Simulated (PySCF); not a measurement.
A GIAO shielding run with PySCF 2.14.0 with density-fitted response routines (density fitting, non-relativistic, gas phase) on SMILES FC(F)O[C@@H]1C=C[CH2][GeH2]1, C5H8F2GeO:

```
$ OMP_NUM_THREADS=1 python probes_run.py task.json out

{"job": {"kind": "nmr", "xc": "PBE0", "basis": "pcSseg-1"}, "charge": 0, "multiplicity": 1}
F      2.449306    -0.757329    -1.250432
C      2.817366    -0.821118     0.058378
F      3.717545    -1.793347     0.176517
O      1.766065    -1.130785     0.838906
C      0.757943    -0.125952     0.908903
C     -0.122641    -0.388507     2.091134
C     -1.456111    -0.352633     1.956546
C     -2.090638    -0.069138     0.624468
Ge    -0.547803    -0.107489    -0.603251
H      3.281439     0.153779     0.311760
H      1.251799     0.861989     1.014335
H      0.353984    -0.598425     3.054549
H     -2.097342    -0.526463     2.828425
H     -2.572980     0.923172     0.612298
H     -2.877030    -0.801263     0.382113
H     -0.472043    -1.393280    -1.435729
H     -0.429088     1.137304    -1.499389
```

Hardware: 1 thread of an Arm Neoverse N1, shared host. The job also computes population analyses, field gradients, ring-centre shieldings.

(1) How large is the calculation?

(2) How long does it take, and how much memory does it need?

(3) And these other runs on the same molecule and hardware: GIAO shielding at B97-2/pcSseg-1?

## Answers

(1) 96 electrons, 217 basis functions and 1198 auxiliary functions.

(2) 99 s of wall time, with 12 SCF cycles and 5 response iterations; peak memory 1.1 GiB. Times on a shared host scatter by some tens of per cent.

(3) B97-2/pcSseg-1: 217 functions, 78 s.
